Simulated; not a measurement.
A set of 12 reactions (substitution), with CCSD(T)/CBS values in kJ/mol:

```json
{"reaction": "`F/C(=C/C(F)F)C(F)F` + `CC(O)F` → `CC(F)OC(F)F` + `C=C(F)C(F)F`", "ΔE": "-11.7"}
{"reaction": "`CC(C)(C)C(=O)O` + `[OH][Ge][F]` → `CC(C)(C)[O][Ge][F]` + `O=CO`", "ΔE": "53.6"}
{"reaction": "`CC(=S)C(C)F` + `O[SiH2][SiH2]Cl` → `CO[SiH2][SiH2]Cl` + `CC(=S)CF`", "ΔE": "76.1"}
{"reaction": "`FC([SiH3])CCl` + `NC=O` → `O=CNC(F)[SiH3]` + `CCl`", "ΔE": "10.1"}
{"reaction": "`[SiH3][CH](Cl)[AlH][SH]` + H–F → `FC([SiH3])Cl` + `[AlH2][SH]`", "ΔE": "119.3"}
{"reaction": "`[SiH3][CH2][GeH2][Cl]` + `C=N` → `C=NC[SiH3]` + `[Cl][GeH3]`", "ΔE": "68.4"}
{"reaction": "`B[CH](O)[GeH3]` + NH₃ → `N[CH](O)[GeH3]` + BH₃", "ΔE": "96.6"}
{"reaction": "`C=[CH][GeH2][OH]` + `[OH][AlH2]` → `C=C[O][AlH2]` + `[OH][GeH3]`", "ΔE": "61.3"}
{"reaction": "`C=C(F)BS` + HI → `C=C(F)I` + `BS`", "ΔE": "76.6"}
{"reaction": "`C=C[CH2][GaH][Cl]` + `CC(O)F` → `C=COC(C)F` + `[CH3][GaH][Cl]`", "ΔE": "23.4"}
{"reaction": "`[CH3][AlH][N]([SiH3])[SiH3]` + `[NH]=[V]([F])([F])[F]` → `C[N]=[V]([F])([F])[F]` + `[AlH2][N]([SiH3])[SiH3]`", "ΔE": "33.3"}
{"reaction": "`C[S][Ge]([CH3])([F])[F]` + `C=C[Si](N)(O)F` → `C=C[Si](N)(F)OC` + `C[S][GeH]([F])[F]`", "ΔE": "109.5"}
```

Calculated with an electronic-structure code (gas phase, PBE0-D4/def2-TZVP geometries, no zero-point term in ΔE). CCSD(T)/CBS is the MP2 limit (def2-TZVPP, def2-QZVPP) plus CCSD(T) − MP2 in def2-TZVPP, frozen cores. This one scheme is used for every species. Functionals use def2-TZVPP. Elements past krypton have def2 core potentials. For Ga, Ge, I, V outer-core shells are correlated without core-valence functions, which leaves a few kJ/mol of doubt a bond. Scalar relativity is left out up to krypton. Each species was taken in one conformer, which may not be the lowest. Close contacts that the SMILES don't draw, and that count in the energies: Al···Cl 2.52 Å in `[SiH3][CH](Cl)[AlH][SH]`.

Question: Give the mean, mean absolute and largest difference (level minus CCSD(T)/CBS, kJ/mol) for: PBE-D4, r2SCAN-D4, ωB97X-V, B2PLYP, PBE, r2SCAN, PBE0, HF/def2-TZVPP, MP2/def2-TZVPP, SCS-MP2/def2-TZVPP, CCSD/def2-TZVPP, HF/def2-QZVPP, MP2/def2-QZVPP, HF/CBS(def2). (Estimate.)

Answer: The calculation gave: 
| level | mean | mean absolute | largest |
| --- | --- | --- | --- |
| PBE-D4 | -4.2 | 8.1 | 19.5 |
| r2SCAN-D4 | -3.5 | 6.7 | -14.8 |
| ωB97X-V | -7.2 | 7.6 | -22.6 |
| B2PLYP | -6.8 | 7.2 | -19.9 |
| PBE | -6.1 | 9.8 | -24.9 |
| r2SCAN | -4.0 | 7.0 | -16.6 |
| PBE0 | -4.5 | 7.0 | -18.2 |
| HF/def2-TZVPP | -14.9 | 17.0 | -42.2 |
| MP2/def2-TZVPP | 0.8 | 4.2 | -17.6 |
| SCS-MP2/def2-TZVPP | -4.5 | 4.5 | -20.0 |
| CCSD/def2-TZVPP | -3.3 | 4.1 | -10.5 |
| HF/def2-QZVPP | -15.4 | 17.3 | -41.9 |
| MP2/def2-QZVPP | 1.8 | 5.3 | -16.7 |
| HF/CBS(def2) | -15.4 | 17.4 | -41.8 |

The largest T1 diagnostic in the set is 0.029, for `[NH]=[V]([F])([F])[F]` (customary mark 0.02).

CCSD(T)/CBS is a level of theory with its own doubt, and the functionals carry their triple-zeta basis error, so these figures describe this set and don't rank the functionals.

Wall-clock times of runs on species here (2 to 17 atoms): PBE-D4/def2-TZVPP single point (47 runs), 0.2 to 12 s each on 2 to 8 threads, plus one NVIDIA H100 GPU for 8 of the runs; r2SCAN-D4/def2-TZVPP single point (47 runs), 0.5 to 15 s each on 2 to 8 threads, plus one NVIDIA H100 GPU for 8 of the runs; wB97X-V/def2-TZVPP single point (47 runs), 0.4 to 18 s each on 2 to 8 threads, plus one NVIDIA H100 GPU for 8 of the runs; CCSD(T)/def2-QZVPP single point (11 runs), 0.75 s to 8 min each on 2 to 4 threads; PBE0-D4/def2-TZVP relaxation (47 runs), 0.76 to 69 s each on 2 to 8 threads, plus one NVIDIA H100 GPU for 8 of the runs; PBE0-D4/def2-TZVP vibrational analysis (37 runs), 1.2 s to 4 min each on 2 to 8 threads, plus one NVIDIA H100 GPU for 3 of the runs. They ran on various AMD EPYC, Arm Neoverse and Intel Xeon processors (where recorded). Some hosts and some GPUs were shared, and the program was a development build.
